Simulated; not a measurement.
Fe, configuration [Ar] 3d6 4s2.

Calculated with a radial shooting solver on a logarithmic mesh with Libxc functionals: scalar-relativistic Kohn-Sham, PBE, spin-polarised, spherical densities, finite nucleus; open shells are filled with parallel spins first; Fermi nuclear charge, rms radius 3.7377 fm.

Energy parts (eV):
| part | energy |
|---|---|
| total | -34628.704 |
| kinetic | 35042.955 |
| electron-nucleus | -82810.870 |
| Hartree | 14655.152 |
| exchange-correlation | -1515.941 |

Orbitals (lengths in bohr, moments of r in powers of bohr; <r^-3> diverges for s and p1/2; r(max) is where P^2 peaks; r(90%) holds 90 % of the orbital's charge):
orbital  occ.  eigenvalue (eV)  <r^-3>  r(90%)   r(max)   <1/r>
1s up       1        -6998.252       -   0.104  0.03827   25.98
1s down     1        -6998.258       -   0.104  0.03827   25.98
2s up       1        -819.9475       -   0.414   0.2224   5.555
2s down     1        -818.0918       -   0.413   0.2223   5.563
2p up       3        -698.4635   480.1   0.386   0.1799   5.450
2p down     3        -697.0582   481.5   0.385   0.1797   5.458
3s up       1         -95.5571       -    1.21   0.7004   1.749
3s down     1         -91.2746       -    1.22   0.7013   1.741
3p up       3         -61.5624   60.08    1.32   0.7129   1.608
3p down     3         -57.3690   59.17    1.33   0.7143   1.598
3d up       5          -8.8915   5.015    1.95   0.7089   1.224
3d down     1          -5.2093   4.599    2.21   0.7190   1.162
4s up       1          -5.6302       -    4.46    2.361  0.4476
4s down     1          -4.8511       -    4.78    2.502  0.4171

The highest occupied level is 4s down at -4.851 eV. For comparison, the ionisation energy in NIST's Atomic Spectra Database is 7.902 eV (measured). In exact Kohn-Sham theory the highest level is minus the ionisation energy, but local and semilocal functionals leave it too shallow, through self-interaction and a potential that decays too fast; potentials with the right tail come closer. The electron density at the nucleus is 1.522e+04 e/bohr^3 (large components only). The density falls to 0.001 e/bohr^3 at r = 4.47 bohr. Summed over all electrons, <r^2> = 38.88 bohr^2, which gives a Langevin (diamagnetic) susceptibility term of -30.8 x 10^-6 cm^3/mol. Spin moment in Bohr magnetons: 4. The spin density at the nucleus is 0.079 e/bohr^3 (1s -0.014, 2s -2.030, 3s 0.982, 4s 1.141).

The run behind this took 0.21 s (wall time) on one thread (processor not recorded).
